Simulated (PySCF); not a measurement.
Job file and geometry (Å, from PBE0-D3(BJ)/def2-SVP) of an NMR shielding run on SMILES CC(=O)[C@H]1C[BH2-][N+](C)(C)C1, C7H16BNO, GIAO HF/pcSseg-1 NMR shielding, non-relativistic, gas phase in PySCF 2.14.0, density-fitted response routines; density fitting, a coarse starting grid and PySCF grid level 2 are the driver's defaults:

```
$ OMP_NUM_THREADS=1 python probes_run.py task.json out

{"job": {"kind": "nmr", "xc": "HF", "basis": "pcSseg-1", "pop": false}, "charge": 0, "multiplicity": 1}
C      3.562811     0.053467    -0.227269
C      2.316437     0.017562     0.619998
O      2.317746    -0.443228     1.738225
C      1.063114     0.585754    -0.017068
C      0.500240    -0.351903    -1.128048
B     -1.055273    -0.625254    -0.718700
N     -1.335081     0.648063     0.291179
C     -2.448469     0.391530     1.210330
C     -1.605457     1.863021    -0.491373
C     -0.045970     0.759659     1.010946
H      3.358308    -0.291072    -1.251280
H      4.346534    -0.559081     0.234673
H      3.916253     1.095224    -0.300155
H      1.343486     1.557755    -0.458024
H      0.636688     0.112495    -2.117557
H      1.053594    -1.304135    -1.155621
H     -1.892689    -0.574271    -1.612107
H     -1.191758    -1.615594    -0.007759
H     -2.605177     1.250015     1.883281
H     -3.359779     0.210939     0.625588
H     -2.224321    -0.507144     1.796716
H     -1.655560     2.744778     0.167694
H     -0.813782     2.006190    -1.235860
H     -2.557322     1.740666    -1.021994
H      0.013728    -0.070140     1.728154
H      0.003313     1.706004     1.575135
```

Question: Write the output of this run.

Answer: 
```
final grid: 197816 points
cycle   1  E = -428.0764095454  dE =  2.347e+00  |g| = 9.150e-01  |ddm| = 4.229e+00
cycle   2  E = -428.2243044956  dE = -1.479e-01  |g| = 6.653e-01  |ddm| = 1.305e+00
cycle   3  E = -428.3055720882  dE = -8.127e-02  |g| = 1.091e-01  |ddm| = 6.368e-01
cycle   4  E = -428.3094859314  dE = -3.914e-03  |g| = 3.695e-02  |ddm| = 1.403e-01
cycle   5  E = -428.3098806353  dE = -3.947e-04  |g| = 9.515e-03  |ddm| = 5.228e-02
cycle   6  E = -428.3099356043  dE = -5.497e-05  |g| = 5.283e-03  |ddm| = 2.319e-02
cycle   7  E = -428.3099490652  dE = -1.346e-05  |g| = 1.995e-03  |ddm| = 1.184e-02
cycle   8  E = -428.3099515829  dE = -2.518e-06  |g| = 5.430e-04  |ddm| = 5.774e-03
cycle   9  E = -428.3099517559  dE = -1.730e-07  |g| = 1.480e-04  |ddm| = 1.198e-03
cycle  10  E = -428.3099517665  dE = -1.060e-08  |g| = 4.139e-05  |ddm| = 2.403e-04
cycle  11  E = -428.3099517675  dE = -1.036e-09  |g| = 1.116e-05  |ddm| = 8.778e-05
cycle  12  E = -428.3099517676  dE = -7.776e-11  |g| = 5.113e-06  |ddm| = 2.222e-05
converged SCF energy = -428.3099517676

GIAO shielding tensors (ppm)
atom      isotropic    diamagn.    paramagn.     s11        s22        s33       span
  0 C      163.357     247.966     -84.609    143.128    152.514    194.429     51.301
  1 C      -20.560     247.423    -267.983   -119.108    -59.463    116.892    236.000
  2 O     -293.982     402.790    -696.772   -821.004   -435.684    374.743   1195.747
  3 C      148.868     254.130    -105.263    119.330    152.303    174.970     55.640
  4 C      176.816     250.373     -73.558    154.069    179.105    197.273     43.205
  5 B      118.615     184.885     -66.270     98.567    112.738    144.541     45.973
  6 N      220.548     327.934    -107.386    198.239    218.419    244.987     46.748
  7 C      143.833     242.223     -98.390    113.507    130.634    187.358     73.851
  8 C      146.419     245.506     -99.086    117.335    135.422    186.502     69.167
  9 C      134.269     250.877    -116.608    101.787    124.157    176.862     75.076
 10 H       29.096      29.252      -0.156     24.579     30.879     31.829      7.250
 11 H       29.561      26.890       2.672     25.311     27.492     35.881     10.570
 12 H       29.837      27.826       2.011     26.099     28.654     34.758      8.659
 13 H       29.632      36.087      -6.455     24.923     29.063     34.909      9.986
 14 H       30.771      33.994      -3.224     26.728     28.022     37.561     10.833
 15 H       31.290      34.008      -2.718     26.995     29.241     37.633     10.638
 16 H       29.625      33.276      -3.651     25.955     28.743     34.176      8.221
 17 H       29.812      33.081      -3.269     25.651     29.766     34.019      8.368
 18 H       29.631      29.274       0.358     25.453     26.614     36.826     11.373
 19 H       29.115      29.210      -0.096     24.655     26.247     36.443     11.788
 20 H       29.137      29.534      -0.398     24.474     26.903     36.033     11.560
 21 H       30.078      30.813      -0.735     26.045     27.046     37.144     11.099
 22 H       29.176      31.810      -2.634     23.541     29.113     34.874     11.334
 23 H       29.378      30.568      -1.190     25.290     26.246     36.598     11.308
 24 H       28.294      34.402      -6.107     22.425     27.848     34.609     12.184
 25 H       29.933      34.822      -4.890     25.331     29.159     35.308      9.978
```

Question: Turn these shieldings into chemical shifts. Scale: TMS for $^{13}$C (σref 190.85) and $^{1}$H (σref 31.69); H2O for $^{17}$O (σref 333.31); BF3·OEt2 for $^{11}$B (σref 115.29); $^{15}$N (σref 265.72) against NH3 (reference shieldings calculated alike).

Answer: Averaging equivalent atoms: C 1: 211.4; C 9: 56.6; C 7: 47.0; C 8: 44.4; C 3: 42.0; C 0: 27.5; C 4: 14.0; O 2: 627.3; B 5: -3.3; N 6: 45.2; H 24: 3.39; H 18/19/20: 2.39; H 10/11/12: 2.19; H 21/22/23: 2.14; H 16: 2.06; H 13: 2.05; H 17: 1.87; H 25: 1.75; H 14: 0.92; H 15: 0.40 ppm. Unscaled 17O shifts of doubly bonded oxygen tend to come out too high, by tens of ppm or more. Experimental scales use liquid or dissolved standards, which lie at an offset from isolated NH3 (liquid NH3: subtract about 20 ppm) and H2O (liquid H2O: subtract about 36 ppm).

Size and cost of the density-fitted run: 250 basis functions, 61 s wall time on 1 thread of an Arm Neoverse N1, shared host; peak memory 1.2 GiB.
